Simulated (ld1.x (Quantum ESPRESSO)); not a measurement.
Scattering properties, TM potential for Nb

niobium, norm-conserving Troullier–Martins (Kleinman–Bylander form), made with ld1.x (Quantum ESPRESSO) 7.5 (PBE, scalar-relativistic). Core [Ar] 3d10 4s2, reference 4p6 4d4 5s0 5p0 (charge +1). Waves: 4p (bound): rc 1.15 bohr; 4d (bound): rc 1.85 bohr; 5s (bound, empty): rc 2.10 bohr. Local part: the s channel. Core correction: none.

The phase is arctan(r·u′/u) with u = r·R(r), unwrapped; energies in Ry, scanned from -5 to 5 Ry. A pole is an energy at which the radial function vanishes at the test radius. The pseudo phase is shifted by a multiple of π to meet the all-electron one at the reference energy, and phase errors are pseudo minus all-electron; the curves can meet again beyond the range given. Levels narrower than the energy grid can be missing from the lists of poles.

```tsv
channel	radius (bohr)	reference energy (Ry)	poles, all-electron	poles, pseudo	unbroken range about the reference energy with phases within 0.05 rad	phase error 1 Ry above the reference energy (rad)
s	2.29	-0.69	-4.59, 4.68	0.20	-2.9 to -0.3	-1.790
p	2.29	-3.01	-2.66	-2.64	-3.2 to -1.3	+0.026
d	2.29	-0.68	0.40	0.55	below 1.2	+0.024
```

Phases in the s channel:

```tsv
E (Ry)	all-electron	pseudo
-5.00	0.679	-1.795
-4.48	-1.629	-1.810
-3.96	-1.737	-1.828
-3.44	-1.786	-1.849
-2.92	-1.827	-1.877
-2.40	-1.872	-1.912
-1.88	-1.929	-1.960
-1.36	-2.014	-2.033
-0.84	-2.155	-2.157
-0.32	-2.429	-2.487
0.20	-3.011	-4.707
0.72	-3.768	-5.485
1.24	-4.196	-6.138
1.76	-4.398	-6.820
2.28	-4.509	-7.224
2.80	-4.579	-7.435
3.32	-4.628	-7.557
3.84	-4.665	-7.636
4.36	-4.696	-7.692
4.88	-4.722	-7.734
```

Timing: the calculation behind this needed 1.2 s (wall time) on one thread (processor not recorded).
